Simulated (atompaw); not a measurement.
PBE PAW (atompaw) dataset for actinium (Ac), scalar-relativistic all-electron reference.

atompaw 4.2.0.5 was run on this input:

```
Ac 89
GGA-PBE scalarrelativistic loggrid 2001 logderivrange -6 5 276
7 7 6 5 0 0
7 0 0
7 1 0
6 2 1
5 3 0
0 0 0
c
c
c
c
c
v
v
c
c
c
c
v
v
c
c
c
v
c
v
3
3.00 2.65 2.60 1.95
n
n
y
3.25
n
y
-0.3
n
custom rrkj vanderbiltortho sinc
bessel
2.50
3.00
2.20
3.00
3.00
3.00
1.75
1.75
PWSCFOUT
UPFDX 0.0125d0 UPFXMIN -7.d0 UPFZMESH 89.d0
END
```

Command:

```bash
atompaw < Ac.input > Ac.log
```

Resulting log (summary file):

```
Completed calculations for Ac (AE)

 Exchange-correlation type: GGA, Perdew-Burke-Ernzerhof

 Radial integration grid is logarithmic
 r0 =   7.7773785E-05 h =   6.9218669E-03   n =      2001 rmax =   8.0000000E+01

 Scalar relativistic calculation

 AEatom converged in  29 iterations
   nz     =  89.00
   delta  =       2.272596571947E-14

 All Electron Orbital energies:
  n  l      occupancy      energy
  1  0      2.0000000E+00 -7.8744522E+03
  2  0      2.0000000E+00 -1.4544231E+03
  3  0      2.0000000E+00 -3.6338357E+02
  4  0      2.0000000E+00 -9.0991849E+01
  5  0      2.0000000E+00 -2.0241698E+01
  6  0      2.0000000E+00 -3.9010188E+00
  7  0      0.0000000E+00 -1.0230439E+00
  2  1      6.0000000E+00 -1.2208555E+03
  3  1      6.0000000E+00 -2.9800639E+02
  4  1      6.0000000E+00 -6.9619519E+01
  5  1      6.0000000E+00 -1.3798638E+01
  6  1      6.0000000E+00 -2.3877772E+00
  7  1      0.0000000E+00 -7.0814010E-01
  3  2      1.0000000E+01 -2.3855144E+02
  4  2      1.0000000E+01 -4.7177711E+01
  5  2      1.0000000E+01 -6.8139508E+00
  6  2      1.0000000E+00 -9.8184447E-01
  4  3      1.4000000E+01 -2.3034502E+01
  5  3      0.0000000E+00 -8.9156769E-01

 Total energy
   Total                    :   -51406.46865763013921

 ---
 Completed calculations for Ac (SC)

 Exchange-correlation type: GGA, Perdew-Burke-Ernzerhof

 Radial integration grid is logarithmic
 r0 =   7.7773785E-05 h =   6.9218669E-03   n =      2001 rmax =   8.0000000E+01

 Scalar relativistic calculation

 SCatom converged in   4 iterations
   nz     =  89.00
   delta  =       3.137539558337E-15

 Valence Electron Orbital energies:
  n  l      occupancy      energy
   6  0      2.0000000E+00 -3.9010188E+00
   7  0      0.0000000E+00 -1.0230439E+00
   6  1      6.0000000E+00 -2.3877772E+00
   7  1      0.0000000E+00 -7.0814010E-01
   6  2      1.0000000E+00 -9.8184447E-01
   5  3      0.0000000E+00 -8.9156768E-01

 Total energy
   Total                    :   -51406.46865762756352
   Valence                  :     -936.16305763856644

 PAW parameters:
       lmax =            3
         rc =    3.0072825035512536
        irc =         1527
   rc_shape =    2.6549871452868516
    rc_vloc =    2.6004216311609003
    rc_core =    1.9578897619913032
   Vloc: truncated form - Vps(r)=A.sin(qr)/r for r<rc
   Projector type: RRKJ pseudization + Vanderbilt ortho.
   Sinc^2 compensation charge shape zeroed at   2.6550E+00

 Number of basis functions     8
 No.   n  nodes  l      Energy         Cp coeff         Occ
  1    6    5    0   -0.3901019E+01 -0.4996094E+00  0.2000000E+01
  2    7    6    0   -0.1023044E+01  0.5762847E+01  0.0000000E+00
  3    6    4    1   -0.2387777E+01 -0.8785519E+00  0.6000000E+01
  4    7    5    1   -0.7081401E+00 -0.5018555E+01  0.0000000E+00
  5    6    3    2   -0.9818445E+00 -0.6949656E+01  0.1000000E+01
  6  999    4    2    0.3250000E+01  0.5017932E+00  0.0000000E+00
  7    5    1    3   -0.8915677E+00 -0.3092986E+02  0.0000000E+00
  8  999    2    3   -0.3000000E+00 -0.7037956E+01  0.0000000E+00

 Eigenvalues of overlap operator (in the basis of projectors):
    1        2.52650092E-02
    2        2.52363221E-01
    3        4.78227737E-01
    4        1.88019888E+00
    5        2.37200525E+00
    6        1.45859891E+01
    7        1.48062358E+01
    8        1.09908162E+02

 Orbital leakage outside PAW augmentation regions
   orb  is_core?  %out_of_sphere
   1 0    T           0.00
   2 0    T           0.00
   3 0    T           0.00
   4 0    T           0.00
   5 0    T           0.00
   6 0    F           1.15
   7 0    F          75.44
   2 1    T           0.00
   3 1    T           0.00
   4 1    T           0.00
   5 1    T           0.00
   6 1    F           6.57
   7 1    F          90.56
   3 2    T           0.00
   4 2    T           0.00
   5 2    T           0.01
   6 2    F          42.57
   4 3    T           0.00
   5 3    F          10.01

 Summary of PAW energies
   Total valence energy     :   -936.16142941792100
   Smooth energy            :     32.39892856850481
   One center               :   -968.56035798642586
   Smooth kinetic           :     19.19819907701764
   Vloc energy              :     18.36152765594833
   Smooth exch-corr         :    -15.10757761900330
   One-center xc            :   -873.86141811790287
```

The run took about 7.1 s on one core of a shared server CPU.
